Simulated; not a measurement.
```yaml
crystal:
  periodic: [false, false, false]
  atoms:
    - {symbol: C, position_ang: [0.217178, 1.344164, -1.815074]}
    - {symbol: C, position_ang: [0.130338, 0.897368, -0.694917]}
    - {symbol: B, position_ang: [0.008701, 0.324430, 0.688524]}
    - {symbol: P, position_ang: [0.395239, -1.480110, 1.025583]}
    - {symbol: H, position_ang: [0.293193, 1.745913, -2.799203]}
    - {symbol: H, position_ang: [-0.200604, 1.040317, 1.621334]}
    - {symbol: H, position_ang: [-0.179071, -2.133769, -0.086212]}
    - {symbol: H, position_ang: [-0.572775, -1.795514, 2.004066]}
basis:
  gaussian: {orbitals: def2-mTZVPP, final_grid: {core_spheres: 1, valence_spheres: 1, degree: 1}}
hamiltonian: {xc: {name: wB97M-V}}
output: {forces: true}
```

```sh
$ dft run in.yaml --threads 2 --pin off --events-out ev --progress --plain --max-ram 4352MiB
```

It prints (some lines left out):

```
Functional definition: wB97M-V
975 factors; integrals over basis functions are off by at most 8.8e-4 eV
245 factors; integrals over basis functions are off by at most 1.0e-5 eV
mean field evaluation 1: about -12097.8611 eV, gradient 3.5e1 eV
mean field evaluation 2: about -12099.4195 eV, gradient 2.6e1 eV
mean field evaluation 4: about -12101.0755 eV, gradient 2.4e0 eV
mean field evaluation 8: about -12087.4642 eV, gradient 1.6e1 eV
mean field evaluation 16: about -12088.9595 eV, gradient 3.2e-1 eV
mean field -12088.96217831 eV, -444.2611658599 hartree, gradient 8.2e-5 eV, S^2 0.000000; 0 other end points of the search recorded, 0 dependent functions left out
reference -12088.96239201 eV, -444.2611737134 hartree; 18, 18 occupied and 86, 86 virtual orbitals, 975 factors
Total energy: -12088.96239201 eV, -444.2611737134 hartree
Atom 0 at     0.217178     1.344164    -1.815074 Å, force    -1.606774   -12.073867    18.039246 eV/Å
Atom 1 at     0.130338     0.897368    -0.694917 Å, force    -0.151651    11.870516   -11.207103 eV/Å
Atom 2 at     0.008701     0.324430     0.688524 Å, force     4.739486    -3.677097   -10.463622 eV/Å
Atom 3 at     0.395239    -1.480110     1.025583 Å, force    -3.223039     7.349158     1.235182 eV/Å
Atom 4 at     0.293193     1.745913    -2.799203 Å, force    -1.004519    -0.208207     5.198253 eV/Å
Atom 5 at    -0.200604     1.040317     1.621334 Å, force     1.107795    -1.986012    -3.027383 eV/Å
Atom 6 at    -0.179071    -2.133769    -0.086212 Å, force     1.306870    -0.368923     0.704356 eV/Å
Atom 7 at    -0.572775    -1.795514     2.004066 Å, force    -1.168168    -0.905569    -0.478929 eV/Å
Dipole moment:    -0.178230     0.058983    -0.018944 e Å
```

**Question.** What is wrong with this run?

**Answer.** The integration grid is far too coarse. The calculation finished and met its thresholds. The result belongs to that input, not to the molecule as meant.
